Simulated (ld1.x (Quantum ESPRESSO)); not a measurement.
## PBE TM dataset for Ge, scalar-relativistic all-electron reference.

Input for ld1.x (Quantum ESPRESSO) 7.5:

```
&input
   title='Ge', zed=32., rel=1, dft='PBE', iswitch=3,
   config='[Ar] 3d10 4s2 4p1 4d-2',
   nld=3, rlderiv=1.85, eminld=-3.0, emaxld=5.0, deld=0.02
 /
 &inputp
   pseudotype=2, tm=.true., lloc=1,
   nlcc=.true., rcore=1.05,
   file_pseudopw='Ge.UPF', file_wfcaegen='ae.wfc', file_wfcncgen='nc.wfc', file_beta='beta', file_chi='chi'
 /
3
4S  1  0   2.00   0.00  1.70  1.70  0.0
4D  3  2  -2.00   0.15  1.40  1.40  0.0
4P  2  1   1.00   0.00  1.55  1.55  0.0
 &test
   configts(1)='4s2 4p1'
 /
```

Command:

```bash
ld1.x < Ge.in > Ge.out
```

Output (shortened: banner, matrices, multipoles, cross overlaps and the repeated all-electron block are left out):

```
Program LD1 v.7.5
     --------------------------- All-electron run ----------------------------

     Ge
     scalar relativistic calculation

     atomic number is 32.00
     dft =PBE   lsd =0 sic =0 latt =0  beta=0.20 tr2=1.0E-14
     Exchange-correlation= PBE
                           (   1   4   3   4   0   0   0)
     mesh =1207 r(mesh) = 100.41023 a.u. xmin = -7.00 dx = 0.01250
     1 Ry =  13.60569312 eV, c = 137.03599908

     n l     nl                  e(Ry)          e(Ha)          e(eV)
     1 0     1S 1( 2.00)      -806.3012      -403.1506    -10970.2868
     2 0     2S 1( 2.00)      -101.4893       -50.7447     -1380.8324
     2 1     2P 1( 6.00)       -88.7687       -44.3843     -1207.7591
     3 0     3S 1( 2.00)       -13.0472        -6.5236      -177.5166
     3 1     3P 1( 6.00)        -9.1614        -4.5807      -124.6470
     3 2     3D 1(10.00)        -2.8164        -1.4082       -38.3186
     4 0     4S 1( 2.00)        -1.4596        -0.7298       -19.8584
     4 1     4P 1( 1.00)        -0.8263        -0.4131       -11.2421

     final scf error:  4.8E-15 reached in  33 iterations

     Etot =   -4197.122869 Ry,   -2098.561434 Ha,  -57104.765750 eV

     Ekin =    4273.191126 Ry,    2136.595563 Ha,   58139.727116 eV
     Encl =  -10095.359823 Ry,   -5047.679912 Ha, -137354.367721 eV
     Eh   =    1783.603090 Ry,     891.801545 Ha,   24267.156293 eV
     Exc  =    -158.557261 Ry,     -79.278631 Ha,   -2157.281438 eV

     normalization and overlap integrals

     s(1S/1S) =  1.000000  <r> =   0.0470  <r2> =    0.0030  r(max) =   0.0309
     s(2S/2S) =  1.000000  <r> =   0.2100  <r2> =    0.0520  r(max) =   0.1754
     s(2P/2P) =  1.000000  <r> =   0.1837  <r2> =    0.0414  r(max) =   0.1418
     s(3S/3S) =  1.000000  <r> =   0.6242  <r2> =    0.4495  r(max) =   0.5402
     s(3P/3P) =  1.000000  <r> =   0.6470  <r2> =    0.4929  r(max) =   0.5402
     s(3D/3D) =  1.000000  <r> =   0.7349  <r2> =    0.6921  r(max) =   0.5012
     s(4S/4S) =  1.000000  <r> =   2.0298  <r2> =    4.7228  r(max) =   1.7062
     s(4P/4P) =  1.000000  <r> =   2.5549  <r2> =    7.5850  r(max) =   2.0839

     ------------------------ End of All-electron run ------------------------

     --------------------- Generating NC pseudopotential ---------------------

      Generating local pot.: lloc=1, matching radius rcloc =   1.5500

      Computing core charge for nlcc:

       r > 1.06 : true rho core
       r < 1.06 : rho core = a sin(br)/r    a=  13.95  b=   2.46

      Integrated core pseudo-charge :   8.58

      Wfc   4S  rcut= 1.706  Using Troullier-Martins method

      Wfc   4D  rcut= 1.397  Using Troullier-Martins method

     ------------------- End of pseudopotential generation -------------------

     Computing logarithmic derivative in   1.85064
     Computing logarithmic derivative in   1.85064
     Computing the partial wave expansion
     R is outside the sphere for l=    0 j= 0.00
       no projector for channel:   1
     R is outside the sphere for l=    2 j= 0.00

     ---------------------- Testing the pseudopotential ----------------------

     Ge
     scalar relativistic calculation

     atomic number is 32.00   valence charge is  4.00
     dft =PBE   lsd =0 sic =0 latt =0  beta=0.20 tr2=1.0E-14
     mesh =1207 r(mesh) = 100.41023 xmin = -7.00 dx = 0.01250

     n l     nl             e AE (Ry)        e PS (Ry)    De AE-PS (Ry)
     1 0     4S   1( 2.00)       -1.45956       -1.45957        0.00001
     2 1     4P   1( 1.00)       -0.82628       -0.82627       -0.00001

     eps = 5.3E-15  iter =  7

     Etot =   -4197.122869 Ry,   -2098.561434 Ha,  -57104.765750 eV
     Etotps =   -21.075781 Ry,     -10.537890 Ha,    -286.750603 eV

     Ekin =       2.163288 Ry,       1.081644 Ha,      29.433031 eV
     Encl =     -10.857639 Ry,      -5.428819 Ha,    -147.725700 eV
     Ehrt =       3.686232 Ry,       1.843116 Ha,      50.153735 eV
     Ecxc =     -16.031900 Ry,      -8.015950 Ha,    -218.125108 eV
     (Ecc =     -13.927848 Ry,      -6.963924 Ha,    -189.498022 eV)
     Epseu=      -0.035762 Ry,      -0.017881 Ha,      -0.486561 eV

     ---------------------- End of pseudopotential test ----------------------
```

Note: ghost states, extra bound levels that the all-electron valence spectrum of the same l lacks: s at -1122.9 eV, d at -22.7 eV. A true bound ghost makes a file unfit for plane-wave use.

Generation and configuration tests took about 1.1 s on one core of a shared server CPU.

Transferability test of the new file with ld1.x, input:

```
&input
   title='Ge', zed=32., rel=1, dft='PBE', iswitch=2,
   config='[Ar] 3d10 4s2 4p1 4d-2'
 /
 &test
   file_pseudo='Ge.UPF', nconf=8,
   configts(1)='4s2 4p1',
   configts(2)='4s2 4p2',
   configts(3)='4s2 4p0',
   configts(4)='4s1 4p0',
   configts(5)='4s1 4p3',
   configts(6)='4s2 4p1.5',
   configts(7)='4s0 4p4',
   configts(8)='4s2 4p2.3'
 /
```

```bash
ld1.x < Ge.test.in > Ge.test.out
```

Pseudopotential blocks of its output, shortened (energy terms left out):

```
     ---------------------- Testing the pseudopotential ----------------------

     n l     nl             e AE (Ry)        e PS (Ry)    De AE-PS (Ry)
     1 0     4S   1( 2.00)       -1.45956       -1.45957        0.00001
     2 1     4P   1( 1.00)       -0.82628       -0.82627       -0.00001

     eps = 8.2E-15  iter =  6

     Etot =   -4197.122869 Ry,   -2098.561434 Ha,  -57104.765750 eV
     Etotps =   -21.075780 Ry,     -10.537890 Ha,    -286.750599 eV

     ---------------------- End of pseudopotential test ----------------------

          ---------------------- Testing the pseudopotential ----------------------

     n l     nl             e AE (Ry)        e PS (Ry)    De AE-PS (Ry)
     1 0     4S   1( 2.00)       -0.86222       -0.86111       -0.00111
     2 1     4P   1( 2.00)       -0.28630       -0.28601       -0.00029

     eps = 5.1E-15  iter = 10

     Etot =   -4197.669992 Ry,   -2098.834996 Ha,  -57112.209742 eV
     Etotps =   -21.622670 Ry,     -10.811335 Ha,    -294.191410 eV
     dEtot_ae =      -0.547123 Ry
     dEtot_ps =      -0.546890 Ry,   Delta E=      -0.000234 Ry

     ---------------------- End of pseudopotential test ----------------------

          ---------------------- Testing the pseudopotential ----------------------

     n l     nl             e AE (Ry)        e PS (Ry)    De AE-PS (Ry)
     1 0     4S   1( 2.00)       -2.14976       -2.15559        0.00582  !
     2 1     4P   1( 0.00)       -1.45571       -1.45979        0.00408

     eps = 8.1E-15  iter =  5

     Etot =   -4195.988126 Ry,   -2097.994063 Ha,  -57089.326796 eV
     Etotps =   -19.939344 Ry,      -9.969672 Ha,    -271.288595 eV
     dEtot_ae =       1.134742 Ry
     dEtot_ps =       1.136436 Ry,   Delta E=      -0.001694 Ry

     ---------------------- End of pseudopotential test ----------------------

          ---------------------- Testing the pseudopotential ----------------------

     n l     nl             e AE (Ry)        e PS (Ry)    De AE-PS (Ry)
     1 0     4S   1( 1.00)       -2.97339       -2.99609        0.02269  !
     2 1     4P   1( 0.00)       -2.20993       -2.22837        0.01844  !

     eps = 2.8E-15  iter =  4

     Etot =   -4193.431031 Ry,   -2096.715516 Ha,  -57054.535744 eV
     Etotps =   -17.368352 Ry,      -8.684176 Ha,    -236.308467 eV
     dEtot_ae =       3.691837 Ry
     dEtot_ps =       3.707428 Ry,   Delta E=      -0.015591 Ry

     ---------------------- End of pseudopotential test ----------------------

          ---------------------- Testing the pseudopotential ----------------------

     n l     nl             e AE (Ry)        e PS (Ry)    De AE-PS (Ry)
     1 0     4S   1( 1.00)       -0.93246       -0.93330        0.00085
     2 1     4P   1( 3.00)       -0.33685       -0.33694        0.00009

     eps = 2.5E-16  iter =  9

     Etot =   -4197.084042 Ry,   -2098.542021 Ha,  -57104.237489 eV
     Etotps =   -21.036685 Ry,     -10.518342 Ha,    -286.218679 eV
     dEtot_ae =       0.038826 Ry
     dEtot_ps =       0.039095 Ry,   Delta E=      -0.000269 Ry

     ---------------------- End of pseudopotential test ----------------------

          ---------------------- Testing the pseudopotential ----------------------

     n l     nl             e AE (Ry)        e PS (Ry)    De AE-PS (Ry)
     1 0     4S   1( 2.00)       -1.14653       -1.14562       -0.00091
     2 1     4P   1( 1.50)       -0.54268       -0.54229       -0.00039

     eps = 9.0E-15  iter = 13

     Etot =   -4197.464058 Ry,   -2098.732029 Ha,  -57109.407861 eV
     Etotps =   -21.416886 Ry,     -10.708443 Ha,    -291.391575 eV
     dEtot_ae =      -0.341189 Ry
     dEtot_ps =      -0.341105 Ry,   Delta E=      -0.000083 Ry

     ---------------------- End of pseudopotential test ----------------------

          ---------------------- Testing the pseudopotential ----------------------

     n l     nl             e AE (Ry)        e PS (Ry)    De AE-PS (Ry)
     1 0     4S   1( 0.00)       -0.99555       -0.99809        0.00255
     2 1     4P   1( 4.00)       -0.38263       -0.38307        0.00044

     eps = 8.6E-15  iter = 13

     Etot =   -4196.479660 Ry,   -2098.239830 Ha,  -57096.014458 eV
     Etotps =   -20.430809 Ry,     -10.215404 Ha,    -277.975314 eV
     dEtot_ae =       0.643208 Ry
     dEtot_ps =       0.644972 Ry,   Delta E=      -0.001763 Ry

     ---------------------- End of pseudopotential test ----------------------

          ---------------------- Testing the pseudopotential ----------------------

     n l     nl             e AE (Ry)        e PS (Ry)    De AE-PS (Ry)
     1 0     4S   1( 2.00)       -0.70960       -0.70856       -0.00104
     2 1     4P   1( 2.30)       -0.14906       -0.14893       -0.00013

     eps = 3.7E-15  iter = 14

     Etot =   -4197.734933 Ry,   -2098.867466 Ha,  -57113.093307 eV
     Etotps =   -21.687551 Ry,     -10.843776 Ha,    -295.074164 eV
     dEtot_ae =      -0.612064 Ry
     dEtot_ps =      -0.611771 Ry,   Delta E=      -0.000293 Ry

     ---------------------- End of pseudopotential test ----------------------
```
